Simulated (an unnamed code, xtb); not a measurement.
Gas-phase reaction R1 + R2 → P1, each structure at its B3LYP-D3(BJ)/def2-TZVP stationary point, reached from a drawn start (curvature not checked).
R1: C3H9Ga (SMILES [CH3][Ga]([CH3])[CH3]), charge 0, multiplicity 1.
P1, C3H11GaO (SMILES O.[CH3][Ga]([CH3])[CH3]) (charge 0, multiplicity 1):
```json
[
 {"atom": "Ga", "x (Å)": "0.1291", "y (Å)": "0.0191", "z (Å)": "-0.2708"},
 {"atom": "C", "x (Å)": "-0.1128", "y (Å)": "1.9987", "z (Å)": "-0.0867"},
 {"atom": "C", "x (Å)": "1.9692", "y (Å)": "-0.7344", "z (Å)": "-0.3756"},
 {"atom": "C", "x (Å)": "-1.4181", "y (Å)": "-1.0720", "z (Å)": "-0.9243"},
 {"atom": "H", "x (Å)": "0.0659", "y (Å)": "2.4899", "z (Å)": "-1.0469"},
 {"atom": "H", "x (Å)": "0.5952", "y (Å)": "2.4302", "z (Å)": "0.6256"},
 {"atom": "H", "x (Å)": "-1.1262", "y (Å)": "2.2650", "z (Å)": "0.2242"},
 {"atom": "H", "x (Å)": "2.3674", "y (Å)": "-0.6233", "z (Å)": "-1.3877"},
 {"atom": "H", "x (Å)": "1.9790", "y (Å)": "-1.7985", "z (Å)": "-0.1327"},
 {"atom": "H", "x (Å)": "2.6501", "y (Å)": "-0.2195", "z (Å)": "0.3046"},
 {"atom": "H", "x (Å)": "-1.4463", "y (Å)": "-1.0673", "z (Å)": "-2.0171"},
 {"atom": "H", "x (Å)": "-1.3378", "y (Å)": "-2.1174", "z (Å)": "-0.6148"},
 {"atom": "H", "x (Å)": "-2.3775", "y (Å)": "-0.6788", "z (Å)": "-0.5785"},
 {"atom": "O", "x (Å)": "-0.3084", "y (Å)": "-0.3971", "z (Å)": "1.9377"},
 {"atom": "H", "x (Å)": "-1.1059", "y (Å)": "-0.9390", "z (Å)": "1.9839"},
 {"atom": "H", "x (Å)": "-0.5231", "y (Å)": "0.4444", "z (Å)": "2.3592"}
]
```
R2: H2O (SMILES O), charge 0, multiplicity 1.

P less R. No zero-point or thermal terms; no spin–orbit coupling. One arrangement of each flexible species, with no search for the lowest. No counterpoise correction.

Run with the unnamed code (Gaussian orbitals); xtb for the GFN methods. No computed number here is a measurement.

### Question
What reaction energy does GFN2-xTB give?

### Answer
-19.5 kcal/mol

### Question
Give the reaction energy at the level r2SCAN/def2-TZVPPD.

### Answer
-11.4 kcal/mol

### Question
Give the reaction energy at the level wB97M-V/def2-TZVPPD.

### Answer
-11.2 kcal/mol

The unnamed code is a quantum-chemistry and plane-wave program.
